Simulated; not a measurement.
Reaction (cleavage of the B–Zn bond): `[BH2][Zn][F]` + `NCCN` → `BNCCN` + `[F][ZnH]`

Calculated with an electronic-structure code (gas phase, PBE0-D4/def2-TZVP geometries, no zero-point term in ΔE). CCSD(T)/CBS adds triple-zeta CCSD(T) − MP2 to the extrapolated MP2 energy (def2 sets, frozen cores). Functionals use def2-TZVPP. Scalar relativity is left out up to krypton. Each species was taken in one conformer, which may not be the lowest.

```json
{"level": "PBE-D4", "ΔE (eV)": "-1.84"}
{"level": "r2SCAN-D4", "ΔE (eV)": "-1.87"}
{"level": "B2PLYP", "ΔE (eV)": "-1.86"}
{"level": "PBE", "ΔE (eV)": "-1.82"}
{"level": "PBE0", "ΔE (eV)": "-1.83"}
{"level": "HF/def2-QZVPP", "ΔE (eV)": "-1.80"}
{"level": "MP2/def2-QZVPP", "ΔE (eV)": "-1.87"}
{"level": "MP2/CBS(def2)", "ΔE (eV)": "-1.85"}
```

**Question.** What does CCSD(T)/CBS give? (Estimate.)

**Answer.** Computed: -1.81 eV. The listed levels differ from it by -0.03, -0.06, -0.05, -0.01, -0.02, 0.01, -0.06, -0.04 eV.

Largest T1 diagnostic among the species: 0.018.

In def2-TZVPP, CCSD(T) changes the Hartree–Fock value by −0.06 eV (the triples alone add −0.02 eV) and MP2 by −0.09 eV. The D4 term adds −0.04 eV with B3LYP and −0.02 eV with PBE0; it sums over pairs of atoms, weighted by their polarisabilities, and B3LYP, whose exchange is more repulsive, gets the larger term.

B3LYP here is the variant with VWN-RPA as its local correlation; programs differ in this.

Wall-clock times of runs on species here (3 to 14 atoms): PBE0-D4/def2-TZVPP single point (4 runs), 0.81 to 3.7 s each on 2 to 4 threads; CCSD(T)/def2-TZVPP single point (2 runs), 89 s to 4.2 min each on 4 threads. They ran on various AMD EPYC and Arm Neoverse processors. The hosts were shared, and the program was a development build.
